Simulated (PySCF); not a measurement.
The aim was a calculation of H₂SeZn, singlet, geometry from GFN2-xTB (such geometries of metal compounds can be far from the true shape) with BHANDHLYP/def2-SVP in PySCF.

Here is a job for PySCF.
```python
from pyscf import gto, scf, dft

mol = gto.Mole()
mol.atom = '''
    Zn   -0.69605658   -0.59596719   -0.77338730
    H    -1.56166239   -0.70161800   -1.98175161
    Se    0.62917515    0.55793418    0.69161305
    H     1.05140463   -0.38912867    1.66852678
'''
mol.basis = 'def2-svp'
mol.verbose = 4
mol.build()

mf = dft.RKS(mol)
mf = mf.define_xc_('0.5*HF + 0.5*B88, LYP', xctype='GGA')
mf.kernel()
```

It wrote (shortened):

```
PySCF version 2.14.0

[INPUT] verbose = 4
[INPUT] num. atoms = 4
[INPUT] num. electrons = 66
[INPUT] charge = 0
[INPUT] spin (= nelec alpha-beta = 2S) = 0
[INPUT] symmetry False subgroup None
[INPUT] Mole.unit = angstrom
[INPUT] Symbol           X                Y                Z      unit          X                Y                Z       unit  Magmom
[...]
nuclear repulsion = 269.497258563203
number of shells = 29
number of NR pGTOs = 161
number of NR cGTOs = 73
basis = def2-svp
ecp = {}

******** <class 'pyscf.dft.rks.RKS'> ********
method = RKS
initial guess = minao
damping factor = 0
level_shift factor = 0
DIIS = <class 'pyscf.scf.diis.CDIIS'>
diis_start_cycle = 1
diis_space = 8
diis_damp = 0
SCF conv_tol = 1e-09
SCF conv_tol_grad = None
SCF max_cycles = 50
direct_scf = True
direct_scf_tol = 1e-13
XC library pyscf.dft.libxc version 7.1.2
    S. Lehtola, C. Steigemann, M. J. T. Oliveira, and M. A. L. Marques,  SoftwareX 7, 1–5 (2018)
XC functionals = LDA,VWN
    P. A. M. Dirac,  Math. Proc. Cambridge Philos. Soc. 26, 376 (1930)
    F. Bloch,  Z. Phys. 57, 545 (1929)
    S. H. Vosko, L. Wilk, and M. Nusair,  Can. J. Phys. 58, 1200 (1980)
radial grids:
    Treutler-Ahlrichs [JCP 102, 346 (1995); DOI:10.1063/1.469408] (M4) radial grids

becke partition: Becke, JCP 88, 2547 (1988); DOI:10.1063/1.454033
pruning grids: <function nwchem_prune>
grids dens level: 3
symmetrized grids: False
atomic radii adjust function: <function treutler_atomic_radii_adjust>
small_rho_cutoff = 0
Set gradient conv threshold to 3.16228e-05
Initial guess from minao.
tot grids = 60680
init E= -4102.47621770902
[...]
cycle= 1 E= -4074.94237705132  delta_E= 27.5  |g|= 6.71  |ddm|= 20.2
[...]
cycle= 2 E= -4076.36004897513  delta_E= -1.42  |g|= 5.24  |ddm|=   20
[...]
cycle= 3 E= -4094.20542450634  delta_E= -17.8  |g|= 6.01  |ddm|= 15.7
[...]
cycle= 4 E= -4103.1928229178  delta_E= -8.99  |g|= 2.67  |ddm|= 9.79
[...]
cycle= 5 E= -4100.42896582288  delta_E= 2.76  |g|= 2.71  |ddm|= 4.58
[...]
cycle= 6 E= -4103.91755138534  delta_E= -3.49  |g|= 1.36  |ddm|=  4.8
[...]
cycle= 7 E= -4103.69618547971  delta_E= 0.221  |g|= 1.97  |ddm|= 1.52
[...]
cycle= 8 E= -4103.76284763499  delta_E= -0.0667  |g|= 1.63  |ddm|=  0.7
[...]
cycle= 9 E= -4103.76014073884  delta_E= 0.00271  |g|= 1.66  |ddm|= 0.146
[...]
cycle= 10 E= -4104.16844985661  delta_E= -0.408  |g|= 0.447  |ddm|= 1.15
[...]
cycle= 11 E= -4104.20680583313  delta_E= -0.0384  |g|= 0.0949  |ddm|= 0.542
[...]
cycle= 12 E= -4104.20840890695  delta_E= -0.0016  |g|= 0.0276  |ddm|= 0.143
[...]
cycle= 13 E= -4104.20867889467  delta_E= -0.00027  |g|= 0.0112  |ddm|= 0.0548
[...]
cycle= 14 E= -4104.20870720388  delta_E= -2.83e-05  |g|= 0.00176  |ddm|= 0.0172
[...]
cycle= 15 E= -4104.2087075101  delta_E= -3.06e-07  |g|= 0.000722  |ddm|= 0.00258
[...]
cycle= 16 E= -4104.20870770514  delta_E= -1.95e-07  |g|= 7.93e-05  |ddm|= 0.00131
[...]
cycle= 17 E= -4104.20870770645  delta_E= -1.31e-09  |g|= 3.81e-05  |ddm|= 0.00017
[...]
cycle= 18 E= -4104.20870770695  delta_E= -5.07e-10  |g|= 2.36e-06  |ddm|= 6.15e-05
[...]
Extra cycle  E= -4104.20870770694  delta_E= 1e-11  |g|= 6.16e-06  |ddm|= 1.12e-05
converged SCF energy = -4104.20870770694
```

### Question
Diagnose this run.

### Answer
The hybrid was given through define_xc_ with an HF term. The run ends without an error, but the exact-exchange term is dropped: -4104.20871 Eh against -4181.55845 Eh for the correct input. Mend: mf.xc = 'bhandhlyp'.
```diff
 mf = dft.RKS(mol)
-mf = mf.define_xc_('0.5*HF + 0.5*B88, LYP', xctype='GGA')
+mf.xc = 'bhandhlyp'
 mf.kernel()
```
